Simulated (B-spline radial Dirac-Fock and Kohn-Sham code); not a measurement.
# Binding energies of Cm at several levels of theory

System: the free curium atom, [Rn] 5f7 7s2 7p1 (an excited configuration).

The density-functional columns are spherical, spin-unpolarised Dirac-Kohn-Sham results without Breit or QED terms: −ε is minus the orbital energy of the initial state and ΔSCF the difference of two total energies. The reference in the last column comes from Dirac-Fock (average of configuration) total-energy differences with a finite nucleus, the Breit interaction including its frequency dependence, and self-energy and vacuum-polarisation corrections. All numbers are from an atomic code on a B-spline grid, in eV; a selection of levels is shown. For the 1s level of heavy atoms much of the gap between ΔSCF and the reference is the Breit and QED part, -855.9 eV here; for other levels the error of the functional can be larger.

| level | LDA −ε | LDA ΔSCF | Dirac-Fock |
| --- | --- | --- | --- |
| K | 128271.8 | 129097.4 | 128241.1 |
| L1 | 24359.5 | 24518.0 | 24543.6 |
| L2 | 23561.4 | 23771.5 | 23663.8 |
| L3 | 18827.3 | 18984.9 | 18981.4 |
| M1 | 6237.5 | 6284.2 | 6357.1 |
| M2 | 5865.5 | 5916.7 | 5958.5 |
| M3 | 4762.7 | 4805.4 | 4858.5 |
| M4 | 4168.3 | 4220.6 | 4238.7 |
| M5 | 3949.9 | 3999.4 | 4023.7 |
| N1 | 1632.0 | 1651.8 | 1703.3 |
| N2 | 1460.8 | 1480.7 | 1520.6 |
| N3 | 1166.8 | 1184.5 | 1225.1 |
| N4 | 893.0 | 911.0 | 936.0 |
| N5 | 839.8 | 857.1 | 882.5 |
| N6 | 478.9 | 497.2 | 500.0 |
| N7 | 464.5 | 482.5 | 486.0 |
| O1 | 374.2 | 383.7 | 401.2 |
| O2 | 305.1 | 314.3 | 326.1 |
| O3 | 231.4 | 239.8 | 253.7 |
| O4 | 129.6 | 137.4 | 141.0 |
| O5 | 118.6 | 126.2 | 130.1 |
| O6,7 | 9.35 | 15.31 | 12.64 |
| P1 | 58.43 | 64.04 | 66.88 |
| P2 | 37.86 | 43.11 | 42.25 |
| P3 | 25.80 | 30.55 | 29.78 |
| Q1 | 6.03 | 8.76 | 7.16 |
| Q2,3 | 2.11 | 4.07 | 3.66 |

Values without a named source are computed, but for edge energies of neutral atoms, which are taken from tables.
